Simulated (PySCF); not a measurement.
Predicted microwave data (PySCF, PBE0-D3(BJ)/def2-SVP geometry optimisation, gas phase) for one isomer of C4H5ClOSi:

```
Rotational constants : A = 3485, B = 1356, C = 1157 MHz
Dipole components    : |μa| = 2.02 D, |μb| = 0.62 D, |μc| = 0.19 D
Inertial defect      : -81.01 u·Å²
κ                    : -0.83
```

Question: Which structure is it? (One computed conformer of each.)
A. `[CH2:1]=[C:2]([SiH3:3])[C:4]([Cl:5])=[C:6]=[O:7]` with C1–C2–C4–Cl5 -1°
B. `[O:1]=[C:2]=[C:3]([Cl:4])/[CH:5]=[CH:6]/[SiH3:7]` with C2–C3–C5–C6 -179°
C. `[Cl:1][Si@H:2]1[CH:3]=[CH:4][CH:5]=[CH:6][O:7]1` with Cl1–Si2–C3–C4 107°, C3–C4–C5–C6 4°, C5–C6–O7–Si2 -10°, Cl1–Si2–O7–C6 -106°
D. `[O:1]=[C:2]1[CH:3]=[CH:4][Si@@H:5]([Cl:6])[CH2:7]1` with O1–C2–C3–C4 -170°, C3–C4–Si5–Cl6 -124°, C4–Si5–C7–C2 11°, O1–C2–C7–Si5 166°
E. `C1C=C(Cl)C(=O)[SiH2]1`

Answer: C. It is Cl[Si@H]1C=CC=CO1, an asymmetric top, point group C1. The candidates at the same level (rigid rotor, commonest isotopes):

| SMILES | A (MHz) | B (MHz) | C (MHz) | μa (D) | μb (D) | μc (D) | Δ (u·Å²) | point group | rotor |
| --- | --- | --- | --- | --- | --- | --- | --- | --- | --- |
| O=C=C(Cl)/C=C/[SiH3] | 3097 | 803.0 | 642.4 | 0.31 | 0.35 | 0.00 | -5.87 | Cs | asymmetric top |
| C=C([SiH3])C(Cl)=C=O | 2271 | 1381 | 867.5 | 0.72 | 0.66 | 0.00 | -5.90 | Cs | asymmetric top |
| O=C1[SiH2]CC=C1Cl | 3215 | 1371 | 978.5 | 2.48 | 3.34 | 0.01 | -9.28 | near Cs | asymmetric top |
| O=C1C=C[Si@@H](Cl)C1 | 4394 | 1061 | 940.8 | 1.12 | 1.17 | 0.67 | -54.03 | C1 | near-prolate asymmetric top |
| Cl[Si@H]1C=CC=CO1 | 3485 | 1356 | 1157 | 2.02 | 0.62 | 0.19 | -81.01 | C1 | asymmetric top |

`O=C=C(Cl)/C=C/[SiH3]` has C 44 % too low; `C=C([SiH3])C(Cl)=C=O` has A 35 % too low; `O=C1C=C[Si@@H](Cl)C1` has A 26 % too high; `O=C1[SiH2]CC=C1Cl` has C 15 % too low. No structure here is proved a minimum.

Timing: 5 timed runs behind this (PBE0-D3(BJ)/def2-SVP geometry optimisation; inputs of 12 atoms) took 48 to 79 s of wall time each (median 62 s), on one thread of various Arm Neoverse processors. The hosts were shared with other jobs, which can slow a run.
